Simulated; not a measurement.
Reactions of CH₇ClOSi₂ (`O[SiH]([SiH3])CCl`).

Isolated molecules relaxed with PBE0-D4/def2-TZVP; ΔE leaves out vibrations. CCSD(T)/CBS adds triple-zeta CCSD(T) − MP2 to the extrapolated MP2 energy (def2 sets, frozen cores). This one scheme is used for every species. DFT in def2-TZVPP. B3LYP here is the variant with VWN-RPA as its local correlation; programs differ in this. def2 core potentials past Kr. For Ga, Se, Te outer-core shells are correlated without core-valence functions, which leaves a few kJ/mol of doubt a bond. Scalar relativity is left out up to krypton. One conformer a species, not always the lowest.

| reaction | PBE-D4 (kcal/mol) | B3LYP-D4 (kcal/mol) |
| --- | --- | --- |
| `O[SiH]([SiH3])CCl` + `C=C(S)Cl` → `C=C(Cl)S[SiH3]` + `O[SiH2]CCl` | -11.4 | -13.5 |
| `O[SiH]([SiH3])CCl` + `[SiH3][TeH]` → `[SiH3][Te]CCl` + `O[SiH2][SiH3]` | 11.6 | 12.1 |
| `O[SiH]([SiH3])CCl` + H₂O → `O[SiH](O)[SiH3]` + `CCl` | -23.5 | -26.0 |
| `O[SiH]([SiH3])CCl` + H₂Se → `O[SiH]([SiH3])[SeH]` + `CCl` | -18.2 | -17.4 |
| `O[SiH]([SiH3])CCl` + H₂ → `C[SiH](O)[SiH3]` + HCl | -19.9 | -20.9 |
| `O[SiH]([SiH3])CCl` + HCl → `O[SiH]([SiH3])Cl` + `CCl` | -25.4 | -26.5 |
| `O[SiH]([SiH3])CCl` + `[CH3][Ga]([CH3])[OH]` → `[CH3][Ga]([CH3])[O][SiH3]` + `O[SiH2]CCl` | -19.7 | -26.1 |
| `O[SiH]([SiH3])CCl` + NH₃ → `N[SiH]([SiH3])CCl` + H₂O | 9.9 | 10.7 |
| `O[SiH]([SiH3])CCl` + H₂Te → `O[SiH]([SiH3])[TeH]` + `CCl` | -18.3 | -16.9 |

**Question.** Give the CCSD(T)/CBS values in the same order. (An estimate is asked.)

**Answer.** The program gave: -14.4, 11.5, -24.8, -17.8, -21.3, -26.0, -26.2, 9.9, -17.7 kcal/mol.

Largest T1 diagnostic: 0.013, for `[CH3][Ga]([CH3])[OH]`.

Wall times of runs on species here (2 to 14 atoms): PBE-D4/def2-TZVPP single point (22 runs), 0.1 to 4.9 s each on 2 to 4 threads, plus one NVIDIA H100 GPU for one of the runs; PBE0-D4/def2-TZVP vibrational analysis (18 runs), 0.15 s to 3.2 min each on 2 to 4 threads, plus one NVIDIA H100 GPU for 2 of the runs. They ran on various AMD EPYC and Arm Neoverse processors (where recorded). Some hosts and some GPUs were shared, so the times are rough. The program was a development build.
